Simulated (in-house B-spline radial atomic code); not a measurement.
Inner levels of darmstadtium as electrons are removed. A shift is the extra binding of the orbital against the neutral atom ([Rn] 5f14 6d3/2(4) 6d5/2(5) 7s1). The density at the nucleus is averaged over the nuclear charge. Computed with an all-electron radial atomic-structure program (B-spline basis): Dirac-Hartree-Fock, jj configuration that fills j = l - 1/2 first, finite nuclei.

For ions that NIST doesn't list, the configuration is carried over from the isoelectronic series.

A number in brackets counts the electrons of a j subshell.

| ion | configuration | shift of 4f5/2 (eV) | shift of 3d5/2 (eV) | shift of 2p1/2 (eV) | radius of 4f5/2 (bohr) | radius of 3d5/2 (bohr) | radius of 2p1/2 (bohr) | Σ<r²> (bohr²) | change of density at nucleus (bohr⁻³) |
| --- | --- | --- | --- | --- | --- | --- | --- | --- | --- |
| Ds37+ | [Xe] 4f14 5d3/2(4) 5d5/2(1) | 1166.4 | 1207.96 | 1223.25 | 0.25212 | 0.11315 | 0.032587 | 6.4928 | -4034.4 |
| Ds38+ | [Xe] 4f14 5d3/2(4) | 1217.29 | 1262.09 | 1280.44 | 0.25173 | 0.11313 | 0.032587 | 6.1166 | -2363.7 |
| Ds39+ | [Xe] 4f14 5d3/2(3) | 1269.44 | 1318.66 | 1339.8 | 0.25129 | 0.11311 | 0.032586 | 5.7657 | -472 |
| Ds40+ | [Xe] 4f14 5d3/2(2) | 1322.11 | 1375.88 | 1399.91 | 0.25084 | 0.11308 | 0.032584 | 5.4224 | 1461.2 |
| Ds41+ | [Xe] 4f14 5d3/2(1) | 1375.32 | 1433.77 | 1460.78 | 0.25038 | 0.11305 | 0.032583 | 5.0865 | 3435.9 |
| Ds42+ | [Xe] 4f14 | 1429.04 | 1492.32 | 1522.41 | 0.24992 | 0.11302 | 0.032582 | 4.7577 | 5452 |
| Ds43+ | [Kr] 4d10 4f14 5s2 5p1/2(2) 5p3/2(3) | 1484.19 | 1551.43 | 1586.22 | 0.24948 | 0.11299 | 0.03258 | 4.4476 | 7920.9 |
| Ds44+ | [Kr] 4d10 4f14 5s2 5p1/2(2) 5p3/2(2) | 1539.78 | 1611.09 | 1650.69 | 0.24903 | 0.11297 | 0.032578 | 4.1429 | 10431.5 |
| Ds45+ | [Kr] 4d10 4f14 5s2 5p1/2(2) 5p3/2(1) | 1595.81 | 1671.28 | 1715.83 | 0.24858 | 0.11294 | 0.032576 | 3.8435 | 12984.1 |
| Ds46+ | [Kr] 4d10 4f14 5s2 5p1/2(2) | 1652.29 | 1732.02 | 1781.63 | 0.24812 | 0.11291 | 0.032575 | 3.5492 | 15578.6 |
| Ds47+ | [Kr] 4d10 4f14 5s2 5p1/2(1) | 1714.1 | 1799.65 | 1854.45 | 0.24748 | 0.11288 | 0.032573 | 3.3155 | 7882.1 |

Timing: 12 timed runs behind this took 0.62 to 1.8 s of wall time each (median 0.88 s), on one thread (processor not recorded).
